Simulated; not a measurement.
Reaction (formal exchange of groups at a B–C bond): `CBCBO` + `C1[SiH2][SiH2]1` → `CB[SiH]1C[SiH2]1` + `CBO`

Gas-phase electronic energies from the program, PBE0-D4/def2-TZVP geometries. CCSD(T)/CBS adds triple-zeta CCSD(T) − MP2 to the extrapolated MP2 energy (def2 sets, frozen cores). DFT in def2-TZVPP. B3LYP here is the variant with VWN-RPA as its local correlation; programs differ in this. Each species was taken in one conformer, which may not be the lowest.

`CBCBO`:

Z-matrix (Å, degrees):
```
C
B 1 1.559
H 1 1.095 2 112.2
H 1 1.092 2 115.4 3 -126.3
H 1 1.100 2 107.0 3 114.3
C 2 1.555 1 123.6 3 135.8
H 2 1.203 1 118.2 3 -43.6
B 6 1.573 2 107.9 1 -107.6
H 6 1.098 2 108.4 1 139.7
H 6 1.095 2 113.2 1 16.8
O 8 1.355 6 123.0 2 107.7
H 8 1.198 6 121.6 2 -71.1
H 11 0.962 8 113.3 6 0.9
```

`C1[SiH2][SiH2]1`:

```xyz
9

C     0.266   -0.184    0.934
Si    0.194    1.166   -0.397
Si   -0.485   -0.964   -0.624
H     1.252   -0.531    1.235
H    -0.391   -0.067    1.794
H     1.497    1.632   -0.927
H    -0.764    2.271   -0.158
H    -1.915   -1.341   -0.544
H     0.345   -1.980   -1.313
```

`CB[SiH]1C[SiH2]1`:

```xyz
14

C     0.353    1.322   -1.842
B     0.576    0.712   -0.401
Si    0.810   -1.191   -0.081
C     0.125   -1.471    1.652
Si   -0.985   -0.077    1.016
H    -0.336    2.174   -1.795
H    -0.050    0.617   -2.574
H     1.293    1.717   -2.241
H     1.026    1.417    0.471
H     0.152   -2.176   -1.001
H    -0.331   -2.435    1.860
H     0.774   -1.149    2.464
H    -1.094    1.100    1.903
H    -2.314   -0.559    0.569
```

`CBO`:

Cartesian coordinates in Å:
```
C -0.295 -0.037 0.961
B 0.365 -0.024 -0.451
O -0.404 0.216 -1.543
H -1.369 0.158 0.940
H 0.185 0.705 1.609
H -0.122 -1.003 1.450
H 1.545 -0.221 -0.603
H 0.094 0.204 -2.363
```

```json
{"level": "PBE-D4", "ΔE (kJ/mol)": "-40.7", "difference from CCSD(T)/CBS": "-19.9"}
{"level": "r2SCAN-D4", "ΔE (kJ/mol)": "-26.9", "difference from CCSD(T)/CBS": "-6.1"}
{"level": "PBE0-D4", "ΔE (kJ/mol)": "-29.3", "difference from CCSD(T)/CBS": "-8.5"}
{"level": "B3LYP-D4", "ΔE (kJ/mol)": "-16.2", "difference from CCSD(T)/CBS": "4.6"}
{"level": "ωB97X-V", "ΔE (kJ/mol)": "-6.7", "difference from CCSD(T)/CBS": "14.1"}
{"level": "ωB97M-V", "ΔE (kJ/mol)": "-16.2", "difference from CCSD(T)/CBS": "4.6"}
{"level": "B2PLYP", "ΔE (kJ/mol)": "-14.2", "difference from CCSD(T)/CBS": "6.6"}
{"level": "PBE", "ΔE (kJ/mol)": "-36.4", "difference from CCSD(T)/CBS": "-15.6"}
{"level": "r2SCAN", "ΔE (kJ/mol)": "-25.9", "difference from CCSD(T)/CBS": "-5.1"}
{"level": "PBE0", "ΔE (kJ/mol)": "-25.6", "difference from CCSD(T)/CBS": "-4.8"}
{"level": "B3LYP", "ΔE (kJ/mol)": "-9.1", "difference from CCSD(T)/CBS": "11.7"}
{"level": "HF/def2-TZVPP", "ΔE (kJ/mol)": "42.3", "difference from CCSD(T)/CBS": "63.1"}
{"level": "MP2/def2-TZVPP", "ΔE (kJ/mol)": "-27.3", "difference from CCSD(T)/CBS": "-6.5"}
{"level": "SCS-MP2/def2-TZVPP", "ΔE (kJ/mol)": "-15.9", "difference from CCSD(T)/CBS": "4.9"}
{"level": "CCSD/def2-TZVPP", "ΔE (kJ/mol)": "-9.2", "difference from CCSD(T)/CBS": "11.6"}
{"level": "CCSD(T)/def2-TZVPP", "ΔE (kJ/mol)": "-20.6", "difference from CCSD(T)/CBS": "0.2"}
{"level": "HF/def2-QZVPP", "ΔE (kJ/mol)": "43.0", "difference from CCSD(T)/CBS": "63.8"}
{"level": "MP2/def2-QZVPP", "ΔE (kJ/mol)": "-27.2", "difference from CCSD(T)/CBS": "-6.4"}
{"level": "SCS-MP2/def2-QZVPP", "ΔE (kJ/mol)": "-15.3", "difference from CCSD(T)/CBS": "5.5"}
{"level": "HF/CBS(def2)", "ΔE (kJ/mol)": "43.1", "difference from CCSD(T)/CBS": "63.9"}
{"level": "MP2/CBS(def2)", "ΔE (kJ/mol)": "-27.6", "difference from CCSD(T)/CBS": "-6.8"}
{"level": "CCSD/CBS(def2)", "ΔE (kJ/mol)": "-9.4", "difference from CCSD(T)/CBS": "11.4"}
{"level": "CCSD(T)/CBS", "ΔE (kJ/mol)": "-20.8", "difference from CCSD(T)/CBS": "0"}
```

Largest T1 diagnostic among the species: 0.013.

In def2-TZVPP, CCSD(T) changes the Hartree–Fock value by −62.9 kJ/mol (the triples alone add −11.4 kJ/mol) and MP2 changes it by −69.6 kJ/mol. From PBE to PBE0 (25 % exact exchange), in def2-TZVPP and without D4, ΔE moves by +10.8 kJ/mol. The D4 term adds −7.2 kJ/mol with B3LYP and −3.7 kJ/mol with PBE0; it sums over pairs of atoms, weighted by their polarisabilities, and B3LYP, whose exchange is more repulsive, gets the larger term.

CCSD(T)/CBS has its own doubt, a few kJ/mol and more with outer-core shells, so smaller differences from it don't rank the levels.

Wall times of runs on species here (8 to 14 atoms): PBE-D4/def2-TZVPP single point (4 runs), 1.3 to 3.7 s each; r2SCAN-D4/def2-TZVPP single point (4 runs), 2 to 7 s each; B3LYP-D4/def2-TZVPP single point (4 runs), 1.6 to 7 s each; wB97M-V/def2-TZVPP single point (4 runs), 4.3 to 16 s each; PBE0-D4/def2-TZVP relaxation (4 runs), 9.5 to 49 s each; CCSD(T)/def2-TZVPP single point (4 runs), 17 s to 14 min each. They ran on 2 to 4 threads of AMD EPYC 7B13 or Arm Neoverse V1 (where recorded). Some hosts were shared, so the times are rough. The program was a development build.
